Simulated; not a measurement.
The input (input.yaml):

```yaml
crystal:
  periodic: [false, false, false]
  atoms:
    - { symbol: Al, position_ang: [-0.2666, -1.0361, 0.3915] }
    - { symbol: S, position_ang: [-1.5323, 1.0812, -0.5473] }
    - { symbol: F, position_ang: [-0.5352, -2.1896, -0.7478] }
    - { symbol: F, position_ang: [-0.4085, -1.1426, 2.0235] }
    - { symbol: H, position_ang: [0.2534, 1.2329, -0.5195] }
    - { symbol: Se, position_ang: [2.0501, 0.4893, -0.0856] }
    - { symbol: H, position_ang: [-1.4626, 0.5373, -1.7618] }
    - { symbol: H, position_ang: [1.9016, 1.0276, 1.247] }
basis:
  gaussian: { orbitals: def2-SVP }
hamiltonian:
  xc: pbe
relax:
  f_tol: 0.15
  max_steps: 25
  restrain:
    - { distance: [0, 5], at: 2.41, k: 30.0 }
    - { distance: [4, 1], at: 1.36, k: 30.0 }
    - { distance: [0, 1], at: 3.56, k: 30.0 }
    - { distance: [4, 5], at: 2.81, k: 30.0 }
output:
  orbitals: {}
```

Run as:

```bash
$ dft run input.yaml --threads 2 --pin off --max-ram 3072MiB --backend cpu --events-out ev --progress --plain --runs-dir out
```

Hardware: 2 threads of Arm Neoverse V1, with other jobs on the host.

Q: Roughly how long does this run take, and how much memory?

A: 21 s, with a peak of 0.16 GiB, for 8 ionic steps.
